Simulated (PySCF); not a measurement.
chloro(methylsilyl)silane (CH7ClSi2), SMILES [SiH2](C)[SiH2]Cl. Heavy atoms are numbered as in [SiH2:1]([Cl:2])[SiH2:3][CH3:4]. Hydrogens are named by the atom that carries them.

The structure is a stationary point at B3LYP-D3(BJ)/def2-SVP. One conformer was computed; it need not be the lowest.

The numbers are results of M06-2X/def2-TZVP (PySCF), not measurements.

ESP charges are fitted to the potential on shells at 1.4 to 2.0 van der Waals radii. Atomic charges (e), one atom of each kind:

| atom | meta-Löwdin | ESP fit | IAO |
|---|---|---|---|
| Si1 (SiH2) | 0.45 | -0.01 | 0.54 |
| Cl2 | -0.33 | -0.15 | -0.35 |
| Si3 (SiH2) | 0.41 | 0.46 | 0.51 |
| C4 (CH3) | -0.58 | -0.70 | -0.71 |
| H on Si1 | -0.09 | 0.02 | -0.12 |
| H on Si3 | -0.09 | -0.10 | -0.12 |
| H on C4 | 0.13 | 0.19 | 0.16 |

Problem. Give the Mayer and Wiberg (Löwdin basis) orders of the bonds. (The exact figures need the calculation; the answer reports its results.)

Solution. 
| bond | Mayer | Wiberg |
|---|---|---|
| Si1–Cl2 | 1.10 | 1.75 |
| Si1–Si3 | 0.94 | 1.11 |
| Si3–C4 | 0.97 | 1.25 |
